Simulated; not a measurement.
Mulliken charges of CH6BrGaSi, SMILES `C[SiH2][GaH][Br]` from B3LYP/def2-TZVPP (PBE0-D4/def2-TZVP geometry).

```
atom   x (Å)   y (Å)   z (Å)  charge (e)
  C1  -0.194   1.289  -0.847      -0.370
 Si2   0.087  -0.558  -0.719       0.175
 Ga3   0.187  -1.271   1.577       0.318
 Br4  -0.066   0.459   3.099      -0.305
  H5   0.612   1.835  -0.355       0.113
  H6  -0.239   1.603  -1.893       0.109
  H7  -1.130   1.570  -0.360       0.113
  H8  -1.007  -1.315  -1.394      -0.061
  H9   1.362  -0.953  -1.384      -0.061
 H10   0.388  -2.658   2.276      -0.032
```

Question: By hand: the dipole of these point charges (1 e Å = 4.8032 D).

Answer: Σ q r = (0.048, -0.336, -0.447) e Å, of length 0.561 e Å = 2.69 D.

Question: How does the dipole of the full density compare? (Best estimate.)

Answer: The calculation gave: (0.012, -0.090, -0.427) e Å, 2.10 D; the point charges give 1.28 times that, at 25° from its direction.

Point charges leave out the atoms' own dipoles, such as those of lone pairs, and Mulliken's split depends on the basis, so the two needn't agree.

B3LYP here is the variant with VWN-RPA as its local correlation; programs differ in this.

Wall times of runs on this molecule (10 atoms): PBE0-D4/def2-TZVPP single point, 3.9 s; PBE0-D4/def2-TZVP relaxation, 1.7 min; PBE0-D4/def2-TZVP vibrational analysis, 3.1 min. They ran on 4 threads of AMD EPYC 7B13. The hosts were shared with other jobs. The program was a development build.
